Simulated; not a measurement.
Input:

Input:
```yaml
crystal:
  periodic: [false, false, false]
  atoms:
    - {symbol: Zn, position_ang: [0.29259555, -0.11009068, -0.18130292]}
    - {symbol: F, position_ang: [-0.68410736, 1.40534720, -0.75680500]}
    - {symbol: F, position_ang: [-0.29121115, -1.03837828, 1.36114807]}
basis:
  gaussian:
    orbitals: def2-SVP
total_charge: -1
magnetization: {spin_polarized: true, initial_magnetization: 1}
correlation: {method: ccsd_t, electrons: outside_noble_gas}
```

Predict the final energy.

-1976.98335 Eh (CCSD(T)/def2-SVP). The basis has 59 functions.

The spin state was set by rule; other spins were not relaxed.
